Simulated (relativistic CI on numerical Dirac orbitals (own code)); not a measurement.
**Electric-dipole transitions in Es26+**

Computed by Dirac-Coulomb-Breit CI, separate exchange-only KLI orbitals for each configuration, model QED, unscaled Slater integrals (own radial code, finite nucleus).

CI space (outside the closed core [Kr] 4d10 4f14): 5s2 5p6 5d5, 5s2 5p6 5d4 5f, 5s2 5p5 5d6, 5s2 5p6 5d4 6p, 5s2 5p6 5d3 5f 6s, 5s2 5p6 5d3 6s 6p, 5s2 5p6 5d3 6s2, 5s2 5p6 5d2 5f 6s2, 5s2 5p6 5d2 6s2 6p, 5p6 5d7, 5p5 5d8. Double excitations out of closed p, d and f shells are left out; levels of such configurations are missing from the list, as are those of other unlisted configurations, and high levels can miss mixing partners.

```
λ vac (Å)                     Lower                          Upper   A (s⁻¹)  log gf  S velocity/length
   75.038    5s2 5p6 5d5 4G_7/2 [3]   5s2 5p6 5d4 5f 2G°_9/2 [188]  2.59e+10   -0.66               0.65
   77.345    5s2 5p6 5d5 6S_5/2 [2]   5s2 5p6 5d4 5f 2F°_7/2 [137]  5.95e+10   -0.37               0.64
   77.940    5s2 5p6 5d5 6S_5/2 [2]   5s2 5p6 5d4 5f 4D°_7/2 [128]  5.52e+10   -0.40               0.64
   77.969    5s2 5p6 5d5 4G_7/2 [3]   5s2 5p6 5d4 5f 4I°_9/2 [149]  3.20e+10   -0.54               0.63
   78.233    5s2 5p6 5d5 6S_5/2 [2]   5s2 5p6 5d4 5f 4D°_7/2 [125]  2.97e+10   -0.66               0.68
   78.982    5s2 5p6 5d5 2G_9/2 [6]     5s2 5p5 5d6 2H°_11/2 [148]  3.07e+10   -0.46               0.61
   79.030    5s2 5p6 5d5 4G_7/2 [3]   5s2 5p6 5d4 5f 2F°_7/2 [137]  3.35e+10   -0.60               0.63
   79.260    5s2 5p6 5d5 2G_9/2 [6]     5s2 5p5 5d6 2H°_11/2 [146]  5.37e+10   -0.22               0.65
   79.385   5s2 5p6 5d5 2H_11/2 [5]   5s2 5p6 5d4 5f 4G°_9/2 [138]  5.36e+10   -0.30               0.62
   79.397    5s2 5p6 5d5 6S_5/2 [2]   5s2 5p6 5d4 5f 4F°_5/2 [112]  5.11e+10   -0.54               0.58
   79.456    5s2 5p6 5d5 4D_3/2 [4]   5s2 5p6 5d4 5f 2P°_3/2 [132]  7.20e+10   -0.56               0.62
   79.612    5s2 5p6 5d5 6S_5/2 [2]   5s2 5p6 5d4 5f 6D°_7/2 [110]  2.73e+10   -0.68               0.59
   79.652    5s2 5p6 5d5 4G_7/2 [3]   5s2 5p6 5d4 5f 4D°_7/2 [128]  2.82e+10   -0.67               0.60
   79.703    5s2 5p6 5d5 4D_3/2 [4]   5s2 5p6 5d4 5f 6F°_5/2 [129]  6.51e+10   -0.43               0.65
   79.958    5s2 5p6 5d5 4G_7/2 [3]   5s2 5p6 5d4 5f 4D°_7/2 [125]  3.02e+10   -0.63               0.62
   80.053   5s2 5p6 5d5 2H_11/2 [5]  5s2 5p6 5d4 5f 2K°_13/2 [127]  1.11e+11    0.18               0.63
   80.213    5s2 5p6 5d5 2F_7/2 [9]   5s2 5p6 5d4 5f 4F°_7/2 [147]  6.80e+10   -0.28               0.62
   80.472    5s2 5p6 5d5 2D_5/2 [7]   5s2 5p6 5d4 5f 2F°_7/2 [137]  4.91e+10   -0.42               0.65
   80.511    5s2 5p6 5d5 4G_7/2 [3]   5s2 5p6 5d4 5f 4G°_9/2 [120]  2.77e+10   -0.57               0.61
   80.746    5s2 5p6 5d5 2F_7/2 [9]   5s2 5p6 5d4 5f 4P°_5/2 [142]  5.90e+10   -0.46               0.59
   80.753    5s2 5p6 5d5 4P_5/2 [1]       5s2 5p5 5d6 2F°_7/2 [56]  5.57e+10   -0.36               0.62
   80.921    5s2 5p6 5d5 4P_5/2 [1]       5s2 5p5 5d6 2F°_7/2 [55]  3.72e+10   -0.53               0.61
   81.146   5s2 5p6 5d5 2H_11/2 [5]  5s2 5p6 5d4 5f 4G°_11/2 [116]  7.04e+10   -0.08               0.58
   81.174    5s2 5p6 5d5 4G_7/2 [3]   5s2 5p6 5d4 5f 4F°_5/2 [112]  3.89e+10   -0.64               0.55
   81.532    5s2 5p6 5d5 2G_9/2 [6]   5s2 5p6 5d4 5f 4G°_9/2 [120]  3.33e+10   -0.48               0.59
   82.443    5s2 5p6 5d5 2G_9/2 [6]   5s2 5p6 5d4 5f 6D°_7/2 [110]  1.13e+11   -0.04               0.55
   82.472   5s2 5p6 5d5 2H_11/2 [5]   5s2 5p6 5d4 5f 4H°_9/2 [104]  7.29e+10   -0.13               0.55
   83.323    5s2 5p6 5d5 2D_5/2 [7]   5s2 5p6 5d4 5f 4D°_3/2 [106]  8.38e+10   -0.46               0.53
   83.532    5s2 5p6 5d5 4G_7/2 [3]       5s2 5p5 5d6 4P°_5/2 [94]  9.02e+10   -0.25               0.53
   83.715    5s2 5p6 5d5 4P_5/2 [1]    5s2 5p6 5d4 5f 4G°_5/2 [47]  7.65e+10   -0.32               0.53
   83.732    5s2 5p6 5d5 2G_9/2 [6]   5s2 5p6 5d4 5f 4H°_7/2 [101]  3.83e+10   -0.49               0.54
   83.791   5s2 5p6 5d5 2H_11/2 [5]    5s2 5p6 5d4 5f 4H°_9/2 [95]  4.98e+10   -0.28               0.54
   84.740   5s2 5p6 5d5 2H_11/2 [5]      5s2 5p5 5d6 2H°_11/2 [88]  3.57e+10   -0.34               0.49
   85.010    5s2 5p6 5d5 4P_5/2 [1]       5s2 5p5 5d6 2P°_3/2 [46]  4.90e+10   -0.67               0.51
   85.221    5s2 5p6 5d5 6S_5/2 [2]       5s2 5p5 5d6 6P°_3/2 [72]  7.13e+10   -0.51               0.52
   85.567    5s2 5p6 5d5 4P_5/2 [1]       5s2 5p5 5d6 2P°_3/2 [45]  9.17e+10   -0.39               0.53
   85.921   5s2 5p6 5d5 2H_11/2 [5]       5s2 5p5 5d6 2G°_9/2 [80]  4.99e+10   -0.26               0.52
   86.328    5s2 5p6 5d5 4P_5/2 [1]       5s2 5p5 5d6 4D°_7/2 [44]  2.74e+10   -0.61               0.44
   86.772    5s2 5p6 5d5 2F_7/2 [9]    5s2 5p6 5d4 5f 2F°_5/2 [87]  6.05e+10   -0.39               0.51
   87.101    5s2 5p6 5d5 4P_5/2 [1]       5s2 5p5 5d6 2D°_5/2 [43]  6.55e+10   -0.35               0.48
   87.524   5s2 5p6 5d5 2H_11/2 [5]      5s2 5p5 5d6 2H°_11/2 [73]  3.70e+10   -0.29               0.47
   87.855    5s2 5p6 5d5 6S_5/2 [2]       5s2 5p5 5d6 2F°_5/2 [57]  5.31e+10   -0.43               0.50
   87.937    5s2 5p6 5d5 4G_7/2 [3]       5s2 5p5 5d6 2F°_7/2 [67]  3.88e+10   -0.44               0.48
   88.160  5s2 5p6 5d5 2I_11/2 [13]     5s2 5p5 5d6 2I°_11/2 [135]  3.45e+10   -0.32               0.48
   88.523  5s2 5p6 5d5 2I_13/2 [16]     5s2 5p5 5d6 2I°_13/2 [143]  3.89e+10   -0.19               0.48
```

Terms are leading LS components. Brackets give the number of a level in order of energy, since labels repeat. The list gives strong lines, with weight on those to low levels, among the lowest 200 of 1569 levels, so that lines to higher ones, which can be the strongest, are missing. Levels whose partners in the same complex of configurations lie outside the list can be far off, and so can their lines. Rates are taken at the computed energies, electric ones in the length gauge. A velocity-to-length ratio far from 1 marks an uncertain rate.

At this charge energies of transitions that change n are usually good to better than 1 %, and those within a shell (Δn = 0) to a few per cent. Terms inside the open d or f shell come out 10 to 20 % too wide with unscaled integrals.

LS names give the leading component of a level, which can be under half, so a name can repeat, a term be missing and a line seem to break the LS rules.

Time and hardware: the run behind this needed 1.4 s on one thread of Arm Neoverse V2. The host was shared, so the time is rough.
